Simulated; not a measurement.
The gradient vanishes at this geometry of GeH5Si (charge +1), reached from a start meant as [GeH5Si]+ (point group Cs).

```xyz
7

Si     1.2795    -0.1463    -0.0248
Ge    -1.1105     0.1431    -0.0488
H     -1.6518    -0.9316    -1.0000
H     -1.3510     1.6097    -0.4287
H     -1.3822    -0.1606     1.4440
H      1.9651    -1.4552    -0.2362
H      2.2509     0.9408     0.2944
```
Charge +1, spin multiplicity 1.

**Question.** A frequency calculation with PBE/def2-TZVP, restricted follows. What does it show?

**Answer.** Minimum. Harmonic wavenumbers (cm⁻¹): 65, 261, 328, 330, 544, 622, 695, 806, 819, 928, 2075, 2138, 2162, 2178, 2221. Another start of this set ends 9.09 kcal/mol lower at this level (the intended structure, bonds 2 Ge–H, 1 Ge–Si, 3 H–Si; Cs).
